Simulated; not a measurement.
Saddle point of CH₃BClFO, closed shell (CH₃BClFO ([CH3][O][B]([F])[Cl]) → CH₂BFO ([F][B]1[CH2][O]1) + HCl; bonds formed: B1–C4, Cl2–H5; bonds broken: B1–Cl2, C4–H5), PBE0-D4/def2-TZVP structure:

```json
{"atom": "B1", "x (Å)": "-0.2396", "y (Å)": "-0.6550", "z (Å)": "0.4209"}
{"atom": "Cl2", "x (Å)": "1.5337", "y (Å)": "-1.3668", "z (Å)": "-0.7256"}
{"atom": "O3", "x (Å)": "0.0223", "y (Å)": "0.3181", "z (Å)": "1.3107"}
{"atom": "C4", "x (Å)": "-0.2348", "y (Å)": "0.8693", "z (Å)": "-0.0281"}
{"atom": "H5", "x (Å)": "0.5627", "y (Å)": "-0.2865", "z (Å)": "-0.8920"}
{"atom": "F6", "x (Å)": "-1.0313", "y (Å)": "-1.7042", "z (Å)": "0.4271"}
{"atom": "H7", "x (Å)": "0.5935", "y (Å)": "1.4752", "z (Å)": "-0.3917"}
{"atom": "H8", "x (Å)": "-1.2067", "y (Å)": "1.3500", "z (Å)": "-0.1213"}
```

Energies are electronic, without zero-point energy. Barriers and step energies count from the start structure reached by relaxing down the imaginary mode; all methods use the PBE0-D4 structures, on which another method's saddle can fall below an end. Basis: def2-TZVPP, with def2-QZVPP for the basis limit; cores frozen in the correlated methods. B3LYP uses VWN-RPA correlation. Extrapolation: Hartree–Fock as exp(−7.88 √X), correlation as X^−2.97.

```csv
method,barrier (eV),step energy (eV)
SPW92,2.992,2.809
PBE-D4,3.114,2.563
BLYP-D4,3.364,2.544
r2SCAN-D4,?,2.706
B97M-V,3.500,2.653
PBE0-D4,3.399,2.720
B3LYP-D4,3.584,2.682
r2SCAN0-D4,3.536,2.808
BHLYP-D4,?,2.870
CAM-B3LYP-D4,3.707,2.754
wB97X-V,3.629,2.713
wB97M-V,3.563,2.684
B2PLYP,3.642,2.684
PBE-QIDH,3.602,2.802
RPA on PBE,?,2.576
HF,4.498,2.930
MP2,3.572,2.699
CCSD,3.808,2.715
CCSD(T),3.652,2.679
```

Q: Fill in the withheld barriers. (To be estimated.)

A: The calculation gives: RPA on PBE 3.593; BHLYP-D4 3.934; r2SCAN-D4 3.343 eV. Each is the energy of the saddle less that of the start structure, by the same method.

For comparison, the barrier by CCSD(T) at an estimated basis limit (MP2 extrapolated from triple and quadruple zeta, plus CCSD(T) − MP2 in triple zeta) is 3.642 eV.

The T1 diagnostic stays at or below 0.014.

Labels in which every atom is bracketed show which atoms are joined, not bond orders.

For scale, one of the runs: CCSD(T)/def2-TZVPP, 208 basis functions, launched by `dft run in.yaml --threads 4 --pin off --events-out ev --progress --plain --max-ram 9574MiB`. Hardware: 4 CPU threads of an Intel Xeon, shared host. Wall time 86 s; peak host memory 3 GiB.
